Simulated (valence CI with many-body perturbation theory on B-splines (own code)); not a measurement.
The numbers below are computed, except where a source is named.
Bk26+: magnetic and hyperfine properties of the levels

Level of theory: valence CI with perturbative core correlation (CI+MBPT): three valence electrons over a frozen Dirac-Fock core [Xe] 4f14, a basis of 9 s, 9 p, 10 d, 8 f, 5 g, 3 h, 1 i functions for each j, with the one-electron correlation potential Σ1 (screened to all orders), the two-electron term Σ2, the three-electron term Σ3, Breit, model QED; selected single and double excitations, second order for the rest (own B-spline code, finite nucleus).

The last digits are not significant, and no measured levels were compared; by estimate large intervals hold to a few tenths of a per cent, small ones and those within an open d or f shell to about a per cent. Only levels of the ground parity were solved; by the run's estimate the other parity begins above the list, which can be wrong where configurations are misplaced.

A/g_I is the dipole constant over the nuclear g factor μ/I (μ in nuclear magnetons, uniformly magnetised nucleus), B/Q the quadrupole constant per barn. Both hold the static response of the core; the bare values leave it out. Large factors of s and p1/2 electrons are usually good to 5 to 10 %; those of open d and f shells near neutrality can be off by tens of per cent, and small factors of p3/2, d and f electrons come from cancelling terms and can be off by a factor of two or in sign, in half-filled shells by more. B is blank for J = 1/2, where it vanishes, and for nearly pure S terms. Energies count from the lowest level.

Levels are named by their leading jj configuration (3d3/2^4 stands for four electrons in 3d with j = 3/2), which in mixed levels can hold well under half, so a name can repeat and another be missing. Letters in brackets count levels of one name in rising energy.

```tsv
Level	E (eV)	g	A/g_I (MHz)	A/g_I bare	B/Q (MHz/b)	B/Q bare
(5d3/2^3) J=3/2	0.000	0.718	18300	17100	-12800	-11800
(5d3/2^2 5d5/2) J=5/2 [a]	13.419	1.058	9040	9560	-7000	-6520
(5d3/2^2 5d5/2) J=3/2	14.813	1.187	6240	7570	-2270	-2060
(5d3/2^2 5d5/2) J=7/2	15.953	1.048	9890	10500	4640	4050
(5d3/2^2 5d5/2) J=9/2	16.073	1.043	10300	10800	13300	11800
(5d3/2^2 5d5/2) J=1/2	16.110	1.833	-12800	-8290		
(5d3/2^2 5d5/2) J=5/2 [b]	21.469	1.258	4400	6120	20600	18600
(5d3/2 5d5/2^2) J=7/2 [a]	29.100	1.122	6830	7610	-1850	-1740
(5d3/2 5d5/2^2) J=9/2	30.292	1.139	7070	8060	3070	2550
(5d3/2 5d5/2^2) J=3/2 [a]	31.285	1.122	8120	9110	-12200	-11100
(5d3/2 5d5/2^2) J=1/2	31.975	1.499	-6210	-3890		
(5d3/2 5d5/2^2) J=5/2 [a]	32.294	1.293	896	2370	15200	13800
(5d3/2 5d5/2^2) J=11/2	32.638	1.089	8470	9190	26100	23700
(5d3/2 5d5/2^2) J=5/2 [b]	34.381	1.097	9010	9890	-5550	-5040
(5d3/2 5d5/2^2) J=7/2 [b]	34.606	1.093	8710	9510	5600	5230
(5d3/2 5d5/2^2) J=3/2 [b]	39.202	0.895	15400	15400	16600	15100
(5d5/2^3) J=9/2	45.891	1.165	5500	6470	1850	1720
(5d5/2^3) J=3/2	48.979	1.132	6140	6900	1270	1170
(5d5/2^3) J=5/2	51.523	1.170	5460	6480	1720	1600
```

Cost: the calculation behind this took 82 s of wall time on one thread of Arm Neoverse V1. The host was shared with other jobs, which can slow a run.
